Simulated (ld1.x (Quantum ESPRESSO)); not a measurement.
**Building the RRKJ potential for Pt (Z = 78) (PW91, scalar-relativistic).**

- Element: platinum
- Generator: ld1.x (Quantum ESPRESSO) 7.5
- Type: norm-conserving RRKJ (Kleinman–Bylander form)
- Functional: PW91
- Relativity: scalar-relativistic
- Frozen core: [Kr] 4d10 4f14 5s2
- Valence charge: 16
- Reference configuration: 5p6 5d9 6s0.75 6p0.25
- Partial waves: 6s (bound): rc 1.75 bohr; 5p (bound): rc 1.65 bohr; 5d (bound): rc 1.70 bohr; 5f channel at 0.5 Ry: rc 1.40 bohr
- Local potential: all-electron potential smoothed inside 1.40 bohr (lloc = -1)
- Core correction: none
- rho0: 0.01

Occupied shells without a wave of their own: 6p. They enter only through the test configuration that unscreens the potential.

All-electron outer shells of the reference configuration (PW91, scalar-relativistic, ld1.x):

```
shell  level (eV)  outermost node (bohr)  outermost maximum (bohr)
   5s     -102.50                   0.49                      0.87
   4f      -70.75                      –                      0.38
   5p      -56.67                   0.53                      0.98
   5d       -6.76                   0.57                      1.26
   6s       -6.16                   1.14                      2.35
   6p       -1.21                   1.36                      3.60
```

Task: Does the generator finish with these settings?

Result: No. ld1.x (Quantum ESPRESSO) 7.5 stopped with "compute_chi: n is too large": the Bessel-function wave could not be built (negative determinant in compute_phi), and the routine for χ then failed on it.

Cost: the run behind this lasted 0.2 s of wall time on one thread (processor not recorded).
